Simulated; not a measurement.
Values are calculated unless marked as measured or tabulated.
The palladium ion Pd3+, configuration [Kr] 4d7. Code: a radial shooting solver on a logarithmic mesh with Libxc functionals. Model: Dirac Kohn-Sham, PBE, spin-unpolarised, spherical densities, point nucleus; open shells are shared between the two j in proportion to 2j + 1; speed of light set to 102.777 atomic units (0.75 times the physical value, a model run).

Radial electron density D(r) = 4 pi r^2 rho(r):

```
   r/bohr * D(r) (the largest magnitude, 74.6, reaches the edge; | marks zero)
 0.001247 | *
 0.001417 | *
 0.001624 |  *
 0.001845 |  *
 0.002114 |   *
 0.002403 |    *
 0.002753 |     *
 0.003129 |      *
 0.003585 |        *
 0.004074 |          *
 0.004668 |            *
 0.005305 |               *
 0.006078 |                  *
 0.006963 |                     *
 0.007914 |                        *
 0.009067 |                            *
  0.01031 |                               *
  0.01181 |                                   *
  0.01342 |                                      *
  0.01537 |                                         *
  0.01747 |                                           *
  0.02002 |                                            *
  0.02275 |                                            *
  0.02607 |                                           *
  0.02963 |                                         *
  0.03394 |                                       *
  0.03889 |                                      *
   0.0442 |                                     *
  0.05063 |                                      *
  0.05755 |                                         *
  0.06593 |                                             *
  0.07494 |                                                  *
  0.08585 |                                                     *
  0.09758 |                                                      *
   0.1118 |                                                    *
   0.1271 |                                               *
   0.1456 |                                         *
   0.1668 |                                    *
   0.1895 |                                   *
   0.2172 |                                    *
   0.2468 |                                        *
   0.2828 |                                          *
   0.3214 |                                          *
   0.3682 |                                     *
   0.4185 |                             *
   0.4794 |                    *
   0.5449 |              *
   0.6243 |           *
   0.7096 |           *
   0.8129 |           *
   0.9314 |           *
    1.059 |          *
    1.213 |        *
    1.378 |     *
    1.579 |   *
    1.795 |  *
    2.056 |*
    2.337 |*
    2.677 *
    3.043 *
    3.486 *
    3.963 *
     4.54 *
```

D(r) has 4 maxima, at r = 0.0212, 0.0960, 0.294, 0.874 bohr, and minima at 0.0435, 0.190, 0.676 bohr, inside which lie 2.07, 11.05, 29.10 electrons.

The run behind this needed 0.11 s (wall time) on one thread of Arm Neoverse V2. The host was shared, so the time is rough.
